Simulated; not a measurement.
Species: Al V. Configuration: [He] 2s1.75 2p5 3d0.25 (fractional occupations, a model configuration). Calculated with a radial shooting solver on a logarithmic mesh with Libxc functionals: scalar-relativistic Kohn-Sham, PBE, spin-polarised, spherical densities, finite nucleus; open shells are filled with parallel spins first; Fermi nuclear charge, rms radius 3.061 fm.

Local quantities along the radius. ELF = 1/(1 + alpha^2) is the electron localisation function; alpha = (tau - tau_W)/tau_unif compares the Pauli kinetic energy density with that of the uniform gas (summed over spins); r v_xc is r times the local exchange-correlation potential of spin up (hartree bohr); -r V(r) is the screened charge that the Kohn-Sham potential of spin up presents (atomic units). tau is taken from the large components.

| r (bohr) | ELF | alpha | r v_xc | -r V(r) |
|---|---|---|---|---|
| 0.006225 | 1.000 | 0.008096 | -0.09997 | 12.84 |
| 0.007851 | 1.000 | 0.008528 | -0.1161 | 12.79 |
| 0.009981 | 1.000 | 0.009157 | -0.1365 | 12.73 |
| 0.01269 | 1.000 | 0.01005 | -0.1614 | 12.64 |
| 0.01613 | 1.000 | 0.01133 | -0.1914 | 12.53 |
| 0.0205 | 1.000 | 0.01323 | -0.2268 | 12.40 |
| 0.02586 | 1.000 | 0.01601 | -0.2663 | 12.23 |
| 0.03287 | 1.000 | 0.02059 | -0.3120 | 12.02 |
| 0.04179 | 0.999 | 0.02838 | -0.3612 | 11.76 |
| 0.05312 | 0.998 | 0.04272 | -0.4109 | 11.45 |
| 0.06753 | 0.995 | 0.07169 | -0.4568 | 11.07 |
| 0.08585 | 0.982 | 0.1369 | -0.4929 | 10.64 |
| 0.1083 | 0.922 | 0.2917 | -0.5131 | 10.15 |
| 0.1376 | 0.671 | 0.6998 | -0.5187 | 9.595 |
| 0.175 | 0.301 | 1.524 | -0.5130 | 8.970 |
| 0.2224 | 0.198 | 2.014 | -0.5140 | 8.287 |
| 0.2828 | 0.356 | 1.345 | -0.6259 | 7.651 |
| 0.3566 | 0.651 | 0.7316 | -0.7530 | 7.022 |
| 0.4533 | 0.813 | 0.4791 | -0.8415 | 6.364 |
| 0.5763 | 0.852 | 0.4175 | -0.8636 | 5.766 |
| 0.7326 | 0.815 | 0.4759 | -0.8022 | 5.275 |
| 0.9314 | 0.635 | 0.7579 | -0.6640 | 4.894 |
| 1.175 | 0.196 | 2.026 | -0.5441 | 4.663 |
| 1.493 | 0.015 | 8.150 | -0.4884 | 4.553 |
| 1.898 | 0.008 | 11.30 | -0.3982 | 4.432 |
| 2.413 | 0.010 | 10.04 | -0.3430 | 4.357 |
| 3.068 | 0.006 | 13.16 | -0.3362 | 4.340 |
| 3.869 | 0.002 | 24.78 | -0.3154 | 4.316 |
| 4.918 | 0.000 | 76.06 | -0.2027 | 4.203 |
| 6.252 | 0.000 | 424.8 | -0.08787 | 4.088 |

On this mesh the ELF has minima near r = 0.22 bohr, which separate the shells, and maxima near 0.58 (0.85).

Time and hardware: the calculation behind this took 0.11 s on one thread (processor not recorded).
